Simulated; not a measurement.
Reactions of CH8GeO2Si (`C[SiH](O)[GeH2][OH]`).

Calculated with an electronic-structure code (gas phase, PBE0-D4/def2-TZVP geometries, no zero-point term in ΔE). CBS: MP2 limit from def2 TZ/QZ plus the TZ coupled-cluster correction, frozen cores. This one scheme is used for every species. DFT in def2-TZVPP. For Br, Ge, Sc outer-core shells are correlated without core-valence functions, which leaves a few kJ/mol of doubt a bond. Scalar relativity is left out up to krypton. One conformer a species, not always the lowest.

| reaction | CCSD(T)/CBS(def2) (kJ/mol) |
| --- | --- |
| `C[SiH](O)[GeH2][OH]` + HBr → `[OH][GeH2][Br]` + `C[SiH2]O` | ? |
| `C[SiH](O)[GeH2][OH]` + `[NH2][Sc]([OH])[OH]` → `C[O][Sc]([NH2])[OH]` + `O[SiH2][GeH2][OH]` | 101 |
| `C[SiH](O)[GeH2][OH]` + `C[Si](O)(O)O` → `C[SiH](O)O[Si](C)(O)O` + `[OH][GeH3]` | ? |
| `C[SiH](O)[GeH2][OH]` + NH₃ → `[NH2][GeH2][OH]` + `C[SiH2]O` | -5 |
| `C[SiH](O)[GeH2][OH]` + `N[SiH](O)O` → `[OH][GeH2][NH][SiH](O)O` + `C[SiH2]O` | -37 |
| `C[SiH](O)[GeH2][OH]` + `CF` → `C[SiH](O)CF` + `[OH][GeH3]` | 19 |
| `C[SiH](O)[GeH2][OH]` + `CCCCC(C)C` → `CCCCCC(C)C` + `O[SiH2][GeH2][OH]` | 49 |
| `C[SiH](O)[GeH2][OH]` + H₂ → `[OH][GeH3]` + `C[SiH2]O` | -12 |

Problem. Fill in the missing values. (An estimate is asked.)

Solution. The calculation gave: `C[SiH](O)[GeH2][OH]` + HBr → `[OH][GeH2][Br]` + `C[SiH2]O`: -85.5 kJ/mol; `C[SiH](O)[GeH2][OH]` + `C[Si](O)(O)O` → `C[SiH](O)O[Si](C)(O)O` + `[OH][GeH3]`: -128.9 kJ/mol.

Largest T1 diagnostic: 0.016, for `[NH2][Sc]([OH])[OH]`.

Wall-clock times of runs on species here (2 to 26 atoms): PBE0-D4/def2-TZVPP single point (19 runs), 0.05 to 12 s each on 2 to 6 threads, plus one NVIDIA H100 GPU for 6 of the runs; PBE0-D4/def2-TZVP vibrational analysis (14 runs), 0.15 s to 2.9 min each on 2 to 4 threads, plus one NVIDIA H100 GPU for one of the runs. They ran on various AMD EPYC, Arm Neoverse and Intel Xeon processors (where recorded). Some hosts and some GPUs were shared, so the times are rough. The program was a development build.
